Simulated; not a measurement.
Ideal-gas functions of `[OH][Zn][CH2]Br` at 800 K and 1 bar, from a frequency run at PBE0-D4/def2-TZVP.

Molar mass 176.33 g/mol, point group Cs (symmetry number 1), electronic degeneracy 1, moments of inertia 39.794, 506.535, 543.168 u Å². Harmonic wavenumbers (cm⁻¹, unscaled): 41, 71, 152, 165, 521, 621, 643, 706, 737, 1061, 1109, 1416, 3112, 3181, 3918.

Use S(trans) = R[1.5 ln M + 2.5 ln T − 1.1517]; rotational temperatures θ = 24.2544 K / I; S(rot) = R[ln(√π/σ · √(T³/θAθBθC)) + 1.5]; for each mode x = 1.438777 ν̃/T, S = R[x/(eˣ − 1) − ln(1 − e⁻ˣ)] and H = RT x/(eˣ − 1); 1 cm⁻¹ = 0.0119627 kJ/mol; R = 8.31446 J/(mol·K).

Task: By hand: the entropy, in J/(mol·K).

Result: Translation 193.9. Rotation: θ = 0.6095, 0.0479, 0.0447 K, giving 128.2. Vibration, mode by mode: 29.99, 25.43, 19.12, 18.45, 9.15, 7.81, 7.55, 6.87, 6.55, 4.10, 3.83, 2.48, 0.20, 0.18, 0.06, in all 141.8. Electronic 0.0. Sum 463.9 J/(mol·K).

Task: By hand: H − E and G − E in kJ/mol, counted from the electronic energy.

Result: Zero-point energy ½ × 17454 × 0.0119627 = 104.4; thermal vibration 47.8; translation, rotation and pV give 4 RT = 26.6. H − E = 178.8 kJ/mol, and G − E = 178.8 − 800 × 463.9/1000 = -192.3 kJ/mol.

Vibration gives 31 % of the entropy, 55.4 J/(mol·K) of it from the modes under 150 cm⁻¹: soft modes count most, and the harmonic formula is weakest for them. The sum counts one conformer and one mirror image; others add a mixing term.

Wall-clock times of runs on this molecule (7 atoms): PBE0-D4/def2-TZVP relaxation, 39 s; PBE0-D4/def2-TZVP vibrational analysis, 2.1 min. They ran on 4 threads of Arm Neoverse V2. The hosts were shared with other jobs. The program was a development build.
